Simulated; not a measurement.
Species: neutral bohrium. Configuration: [Rn] 5f12 6d4.5 7s2 7p2.5 (fractional occupations, a model configuration). Method: Dirac Kohn-Sham, BLYP, spin-unpolarised, spherical densities, point nucleus; open shells are shared between the two j in proportion to 2j + 1; computed with a radial shooting solver on a logarithmic mesh with Libxc functionals.

Spin-orbit splittings of the eigenvalues, e(l+1/2) - e(l-1/2), with zeta = 2 splitting/(2l+1) and mean radii in bohr:

shell  occ.  splitting (eV)  zeta (eV)  <r> j=l-1/2  <r> j=l+1/2
2p        6            8422       5615      0.03450      0.04706
3p        6            2016       1344       0.1073       0.1297
3d       10           362.2      144.9       0.1109       0.1171
4p        6           563.7      375.8       0.2444       0.2860
4d       10           94.86      37.94       0.2780       0.2894
4f       14           27.36      7.816       0.2695       0.2748
5p        6           155.9      103.9       0.5068       0.5901
5d       10           22.67      9.067       0.6308       0.6568
5f       12           4.354      1.244       0.7949       0.8136
6p        6           30.63      20.42        1.114        1.341
6d      4.5           2.491     0.9966        1.775        1.891
7p      2.5           2.803      1.869        3.143        4.142

The run behind this took 0.23 s (wall time) on one thread (processor not recorded).
